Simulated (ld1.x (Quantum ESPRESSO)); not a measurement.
# Wu–Cohen ultrasoft dataset for Au (Z = 79), fully relativistic all-electron reference.

Au, ultrasoft, made with ld1.x (Quantum ESPRESSO) 7.5 (Wu–Cohen, fully relativistic). Core [Xe] 4f14, reference 5d10 6s1 6p0. Waves: 6s (bound): rcut 1.40, rcutus 1.85 bohr; 6s channel at 1.35 Ry: rcut 1.40, rcutus 1.85 bohr; 6p (bound, empty): rcut 4.00, rcutus 4.50 bohr; 6p channel at 0.5 Ry: rcut 4.00, rcutus 4.50 bohr; 5d (bound): rcut 1.60, rcutus 2.00 bohr; 5d channel at 0.65 Ry: rcut 1.60, rcutus 2.00 bohr. Local part: all-electron potential smoothed inside 3.95 bohr (lloc = -1). Core correction: a·sin(br)/r model core, default radius (core density twice the valence density). Augmentation charge: built from norm-conserving waves at rcut, not smoothed further.

Open shells are filled in proportion to 2j + 1 (rel_dist='average').

Does this generation succeed?

No. ld1.x (Quantum ESPRESSO) 7.5 stopped with "run_pseudo: Errors in PS-KS equation": the pseudo-atom solver did not find the valence states with the expected number of nodes, which is the usual sign of a ghost state. Before that it printed "Warning: n=1, l=0 expected 0 nodes, found 1".

The calculation behind this lasted 1.7 s of wall time on one thread (processor not recorded).
